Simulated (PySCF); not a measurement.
Compound: C5H8FN.
Z-matrix (Å and degrees, GFN2-xTB geometry), rows numbered from 1:
```
F 
C   1  1.3832
C   2  1.5098  1  109.35
N   3  1.2525  2  126.22  1  -144.56
C   4  1.4357  3  121.43  2     0.95
C   5  1.5323  4  115.67  3   -10.81
C   2  1.5239  1  111.09  3  -121.59
H   2  1.1011  1  105.61  3   117.82
H   3  1.0837  2  115.93  1    34.41
H   5  1.0939  4  106.70  3  -134.78
H   5  1.0958  4  105.64  3   111.62
H   6  1.0927  5  109.55  4   -78.26
H   6  1.0902  5  109.79  4   163.11
H   7  1.0924  2  108.74  1    52.60
H   7  1.0909  2  110.65  1   -66.30
```

The calculation used B3LYP/def2-SVPD in PySCF (dipole) on a GFN2-xTB geometry, gas phase.

Take the most abundant isotopes and a rigid rotor. The values belong to one conformer with, in the numbering `[F:1][C@@H:2]1[CH:3]=[N:4][CH2:5][CH2:6][CH2:7]1`, F1–C2–C3–N4 -145°, C3–N4–C5–C6 -11°, N4–C5–C6–C7 42°, C5–C6–C7–C2 -61°.

(1) Give the principal moments of inertia and the rotational constants in MHz.

(2) Classify the top.

(3) Is it planar, by Δ = Ic − Ia − Ib?

(4) Where do the levels up to J = 5 lie, in MHz?

(5) Which types of transition are allowed, and where do some lines up to J = 2 fall?

(6) Estimate the classical rotational partition function at 50 K, 200 K and 298.15 K.

Results:

(1) Ia = 105.47, Ib = 213.00, Ic = 294.39 u·Å²; 505379 MHz·u·Å²/I gives A = 4792, B = 2373, C = 1717 MHz.

(2) An asymmetric top: κ = (2 × 2373 − 4792 − 1717)/(4792 − 1717) = -0.57.

(3) Not planar: Δ = Ic − Ia − Ib = -24.08 u·Å². For a rigid frame Δ = −2 Σ m c², so Σ m c² = 12.04 u·Å² lies off the ab plane: 7.50 from hydrogen and 4.54 from heavier atoms. The atom farthest from that plane is 1.45 Å away.

(4) Above 0(0,0):
J = 1: 1(0,1) 4089, 1(1,1) 6508, 1(1,0) 7164
J = 2: 2(0,2) 12152, 2(1,2) 14031, 2(1,1) 15999, 2(2,1) 23256, 2(2,0) 23372
J = 3: 3(0,3) 23977, 3(1,3) 25248, 3(1,2) 29171, 3(2,2) 35524, 3(2,1) 36083, 3(3,1) 49327, 3(3,0) 49340
J = 4: 4(0,4) 39342, 4(1,4) 40096, 4(1,3) 46565, 4(2,3) 51791, 4(2,2) 53342, 4(3,2) 65883, 4(3,1) 65973, 4(4,1) 84937, 4(4,0) 84938
J = 5: 5(0,5) 58108, 5(1,5) 58511, 5(1,4) 68003, 5(2,4) 71980, 5(2,3) 75202, 5(3,3) 86611, 5(3,2) 86958, 5(4,2) 105642, 5(4,1) 105653, 5(5,1) 130126, 5(5,0) 130127

(5) The dipole components are |μa| = 1.14 D, |μb| = 1.95 D, |μc| = 0.80 D. The squared components, which scale the intensities, stand as 0.34 : 1.00 : 0.17 (a : b : c). Some lines, for components of 0.1 D or more:

| type | branch | J(Ka,Kc) | MHz | lower level (cm⁻¹) |
| --- | --- | --- | --- | --- |
| a | Q | 1(1,0) ← 1(1,1) | 656 | 0.217 |
| c | Q | 2(1,2) ← 2(0,2) | 1879 | 0.405 |
| a | Q | 2(1,1) ← 2(1,2) | 1968 | 0.468 |
| c | Q | 1(1,1) ← 1(0,1) | 2419 | 0.136 |
| b | Q | 1(1,0) ← 1(0,1) | 3075 | 0.136 |
| b | Q | 2(1,1) ← 2(0,2) | 3847 | 0.405 |
| a | R | 1(0,1) ← 0(0,0) | 4089 | 0.000 |
| b | R | 2(0,2) ← 1(1,1) | 5644 | 0.217 |
| b | R | 1(1,1) ← 0(0,0) | 6508 | 0.000 |
| c | R | 1(1,0) ← 0(0,0) | 7164 | 0.000 |
| b | Q | 2(2,0) ← 2(1,1) | 7373 | 0.534 |
| a | R | 2(1,2) ← 1(1,1) | 7523 | 0.217 |
| a | R | 2(0,2) ← 1(0,1) | 8063 | 0.136 |
| a | R | 2(1,1) ← 1(1,0) | 8835 | 0.239 |
| b | Q | 2(2,1) ← 2(1,2) | 9225 | 0.468 |
| b | R | 2(1,2) ← 1(0,1) | 9942 | 0.136 |
| c | R | 2(1,1) ← 1(0,1) | 11910 | 0.136 |
| b | R | 2(2,1) ← 1(1,0) | 16092 | 0.239 |
| c | R | 2(2,0) ← 1(1,0) | 16208 | 0.239 |
| c | R | 2(2,1) ← 1(1,1) | 16748 | 0.217 |
| b | R | 2(2,0) ← 1(1,1) | 16864 | 0.217 |

(6) Point group C1, symmetry number σ = 1; q = (√π/σ)·√((kT/h)³/(ABC)), k/h = 20836.6 MHz/K: 13500 at 50 K, 108000 at 200 K, 196000 at 298.15 K.

Whether it is a minimum is left open (no frequencies). Constants of a rigid frame at the computed geometry: no zero-point averaging, no centrifugal distortion. Quadrupole hyperfine structure (14N) is left out.

Timing: the TDDFT B3LYP/def2-SVPD run behind this (15 atoms in its input) took 58 s of wall time on one thread of Arm Neoverse N1, with a peak memory of 0.84 GiB. The host was shared with other jobs.
